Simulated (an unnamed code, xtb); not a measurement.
**C4H5NO2S: 4 structures ranked**

4 gas-phase structures of C4H5NO2S, from a drawn sample of its isomers (lower ones may exist). Each was relaxed with GFN2-xTB; where two conformers were screened, the lower at r2SCAN-D4/def2-SVP is listed:

A. `COc1ncoc1S`, a singlet
B. `C[S@](=O)c1cocn1`, a singlet
C. `CNC1=CSC(=O)O1`, a singlet
D. `C[S@](=O)c1ncco1`, a singlet

Task: Estimate their order in r2SCAN-D4/def2-SVP energy at these geometries, lowest first.

Result: Calculated order at r2SCAN-D4/def2-SVP: C (0.0), A (22.6), B (50.2), D (54.4) kcal/mol.

Energies above the lowest of each column, in kcal/mol; the last columns are at B3LYP/def2-SVP geometries and were run for some of them only (a dash: not run or not comparable):

```json
{"structure": "C", "GFN2-xTB": "0.0", "HF/STO-3G": "0.0", "r2SCAN-D4/def2-SVP": "0.0", "B3LYP/def2-SVP": "0.0", "CCSD(T)/def2-SVP + ΔMP2/def2-TZVPP": "0.0"}
{"structure": "A", "GFN2-xTB": "7.9", "HF/STO-3G": "3.5", "r2SCAN-D4/def2-SVP": "22.6", "B3LYP/def2-SVP": "20.8", "CCSD(T)/def2-SVP + ΔMP2/def2-TZVPP": "20.4"}
{"structure": "B", "GFN2-xTB": "26.9", "HF/STO-3G": "116.0", "r2SCAN-D4/def2-SVP": "50.2", "B3LYP/def2-SVP": "49.5", "CCSD(T)/def2-SVP + ΔMP2/def2-TZVPP": "29.6"}
{"structure": "D", "GFN2-xTB": "29.4", "HF/STO-3G": "118.4", "r2SCAN-D4/def2-SVP": "54.4", "B3LYP/def2-SVP": "–", "CCSD(T)/def2-SVP + ΔMP2/def2-TZVPP": "–"}
```

Every level run on C puts it lowest or level with the lowest. Flexible structures stand in one conformer each, not always the lowest. Frequencies (GFN2-xTB) were run for A, B, C alone. The ΔMP2 step shifts differences by up to 21.0 kcal/mol, which makes them less sure. ΔMP2 is the change of the MP2 energy from the smaller to the larger basis.

Over these structures GFN2-xTB departs from r2SCAN-D4/def2-SVP by 8.4 kcal/mol on average once a common shift is removed. The r2SCAN-D4/def2-SVP energy: about 1.6 s on a shared host (unnamed code).

Hardware for the timed runs behind this: 4 threads of Arm Neoverse V2. The machines were shared, and the unnamed code was a development build.
